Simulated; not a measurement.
Input file for CH₆BFOSi (`FCOB[SiH3]`):

```yaml
crystal:
  periodic: [false, false, false]
  atoms:
    - {symbol: F, position_ang: [-1.860683, 0.882616, 0.431850]}
    - {symbol: C, position_ang: [-0.950041, 1.365945, -0.464187]}
    - {symbol: O, position_ang: [-0.578522, 0.353810, -1.342408]}
    - {symbol: B, position_ang: [0.182415, -0.695237, -0.944257]}
    - {symbol: Si, position_ang: [0.949396, -0.995273, 0.915729]}
    - {symbol: H, position_ang: [-0.090292, 1.737162, 0.101062]}
    - {symbol: H, position_ang: [-1.427341, 2.155272, -1.046376]}
    - {symbol: H, position_ang: [0.383202, -1.507424, -1.803885]}
    - {symbol: H, position_ang: [0.184825, -2.102612, 1.555344]}
    - {symbol: H, position_ang: [2.367140, -1.435019, 0.792818]}
    - {symbol: H, position_ang: [0.905301, 0.183759, 1.824910]}
basis:
  gaussian: {orbitals: def2-TZVPP}
correlation: {method: ccsd_t}
output: {orbitals: {seedname: orbitals}}
```

```sh
$ dft run in.yaml --threads 4 --pin off --events-out ev --progress --plain
```

The program prints (abridged):

```
Functional definition: HF
1502 factors; integrals over basis functions are off by at most 7.5e-4 eV
mean field evaluation 1: about -14402.4832 eV, gradient 3.6e1 eV
mean field evaluation 2: about -14402.7321 eV, gradient 3.6e1 eV
mean field evaluation 4: about -14405.8249 eV, gradient 4.2e0 eV
mean field evaluation 8: about -14405.8921 eV, gradient 3.3e-1 eV
mean field -14405.89249920 eV, -529.4067846810 hartree, gradient 3.4e-6 eV, S^2 0.000000; 0 other end points of the search recorded, 0 dependent functions left out
9 core orbitals not correlated: weight in the atoms' cores, before any rotation towards them, 1.000 or more for the frozen orbitals, at most 0.000 for the correlated occupied ones
reference -14405.89249920 eV, -529.4067846810 hartree; 15, 15 occupied and 226, 226 virtual orbitals, 1502 factors
second order -23.86577309 eV of doubles, -0.00000000 eV of singles
cycle   1  -24.35263382 eV  change   -4.9e-1 eV  update   1.1e-1
cycle   2  -24.97954214 eV  change   -6.3e-1 eV  update   3.4e-2
cycle   3  -25.12703957 eV  change   -1.5e-1 eV  update   1.9e-2
cycle   4  -25.10749027 eV  change    2.0e-2 eV  update   5.0e-3
cycle   5  -25.10613006 eV  change    1.4e-3 eV  update   2.5e-3
cycle   6  -25.10742109 eV  change   -1.3e-3 eV  update   7.2e-4
cycle   7  -25.10695654 eV  change    4.6e-4 eV  update   2.8e-4
cycle   8  -25.10685318 eV  change    1.0e-4 eV  update   9.6e-5
cycle   9  -25.10692465 eV  change   -7.1e-5 eV  update   3.9e-5
cycle  10  -25.10693408 eV  change   -9.4e-6 eV  update   1.5e-5
perturbative correction -0.87510171 eV, -0.0321593947 hartree
Total energy: -14431.87453499 eV, -530.3616068849 hartree
```

Hardware: 4 threads of a server CPU on a shared host. Wall time 2.2 min, peak host memory 5.5 GiB.

MP2 recovers 91.9 % of the CCSD(T) correlation energy and the triples give 3.4 %; T1 = 0.0139.

Hardware for the timed run behind this: 4 threads of virtual AMD Turin. The machine was shared, and the program was a development build.
